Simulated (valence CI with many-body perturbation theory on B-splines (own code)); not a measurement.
## Lu57+: what the settings do

Computed by configuration interaction combined with many-body perturbation theory (CI+MBPT): four valence electrons over a frozen Dirac-Fock core [Ne], a basis of 6 s, 6 p, 5 d, 3 f, 1 g functions for each j, with the one-electron correlation potential Σ1, the two-electron term Σ2, the three-electron term Σ3, Breit, model QED; selected CI, second order for the rest, scaled by the run's own slope (own B-spline code, finite nucleus).

The last digits are not significant, and no measured levels were compared; by estimate large intervals hold to a few tenths of a per cent, small ones and those within an open d or f shell to about a per cent.

The reference run has the lowest level (3s^2 3p1/2^2) J=0 and an ionisation energy of 5939.17 eV. Its largest variational space holds 9997 state functions.

Levels are named by their leading jj configuration (3d3/2^4 stands for four electrons in 3d with j = 3/2), which in mixed levels can hold well under half, so a name can repeat and another be missing.

Changed runs:
A. orbitals per symmetry with explicit Σ2 and valence Breit (the others get mean screening factors) 5 → 1
B. QED terms on → off; Breit term on → off
C. highest l in the core sums 6 → 3
D. scale of Σ2 1 → -1 (bad on purpose)

Excitation energies of the reference run in cm⁻¹, and shifts in cm⁻¹:

| Level | Reference | A | B | C | D |
| --- | --- | --- | --- | --- | --- |
| (3s^2 3p1/2 3p3/2) J=1 | 2290830 | -30 | +26862 | +33 | -2143 |
| (3s^2 3p1/2 3p3/2) J=2 | 2362880 | -52 | +30454 | +31 | -1670 |
| (3s 3p1/2^2 3p3/2) J=2 | 3562200 | -60 | +33782 | -23 | -1354 |
| (3s 3p1/2^2 3p3/2) J=1 | 3777430 | +0.5 | +32620 | -248 | +2653 |
| (3s^2 3p1/2 3d3/2) J=2 | 3976630 | -116 | +42996 | -1567 | +1773 |
| (3s^2 3p1/2 3d3/2) J=1 | 4306600 | -24 | +38679 | -1331 | +12194 |
| (3s^2 3p1/2 3d5/2) J=2 | 4662860 | -39 | +53076 | -1463 | +6299 |
| (3s^2 3p1/2 3d5/2) J=3 | 4670600 | -68 | +58635 | -1483 | +4377 |
| (3s^2 3p3/2^2) J=2 | 4707640 | -26 | +55079 | +63 | -3809 |
| (3s^2 3p3/2^2) J=0 | 4864250 | +77 | +51299 | +56 | -2749 |
| (3s 3p1/2^2 3d3/2) J=1 | 5279200 | -21 | +42658 | -1617 | +3674 |
| (3s 3p1/2^2 3d3/2) J=2 | 5334670 | -47 | +45325 | -1613 | +4236 |
| Ionisation energy (eV) | 5939.17 | -0.0053 | +8.74 | +0.032 | -0.19 |

Run times: 5 timed runs behind this needed 9.8 to 13 s of wall time each (median 12 s), on one thread of Arm Neoverse V1. The hosts were shared, so the times are rough.
